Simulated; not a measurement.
Species: the cerium ion Ce46+. Configuration: [Ne] 3s2.

Method: Dirac Kohn-Sham, PBE, spin-unpolarised, spherical densities, finite nucleus; Fermi nuclear charge, rms radius 4.8771 fm; computed with a radial shooting solver on a logarithmic mesh with Libxc functionals.

Energy parts (eV):
| part | energy |
|---|---|
| total | -184639.14 |
| kinetic | 201079.02 |
| electron-nucleus | -402030.03 |
| Hartree | 19256.77 |
| exchange-correlation | -2944.90 |

Orbitals (lengths in bohr, moments of r in powers of bohr; <r^-3> diverges for s and p1/2):
[
 {"orbital": "1s1/2", "occ.": "2", "eigenvalue (eV)": "-43414.02", "<r^-3>": "-", "<r^4>": "1.769e-06", "small-component weight": "4.61e-02"},
 {"orbital": "2s1/2", "occ.": "2", "eigenvalue (eV)": "-9434.220", "<r^-3>": "-", "<r^4>": "0.0002676", "small-component weight": "1.03e-02"},
 {"orbital": "2p1/2", "occ.": "2", "eigenvalue (eV)": "-9121.309", "<r^-3>": "-", "<r^4>": "0.0001661", "small-component weight": "1.03e-02"},
 {"orbital": "2p3/2", "occ.": "4", "eigenvalue (eV)": "-8658.203", "<r^-3>": "7349", "<r^4>": "0.0002048", "small-component weight": "9.74e-03"},
 {"orbital": "3s1/2", "occ.": "2", "eigenvalue (eV)": "-3835.626", "<r^-3>": "-", "<r^4>": "0.007158", "small-component weight": "4.04e-03"}
]

The highest occupied level is 3s1/2 at -3835.6 eV. For comparison, the ionisation energy in NIST's Atomic Spectra Database is 3865 eV (theoretical). In exact Kohn-Sham theory the highest level is minus the ionisation energy, but local and semilocal functionals leave it too shallow, through self-interaction and a potential that decays too fast; potentials with the right tail come closer. The density falls to 0.001 e/bohr^3 at r = 0.67 bohr. The electron density at the nucleus is 3.847e+05 e/bohr^3.

The calculation behind this took 0.04 s of wall time on one thread of Arm Neoverse V2. The host was shared with other jobs, which can slow a run.
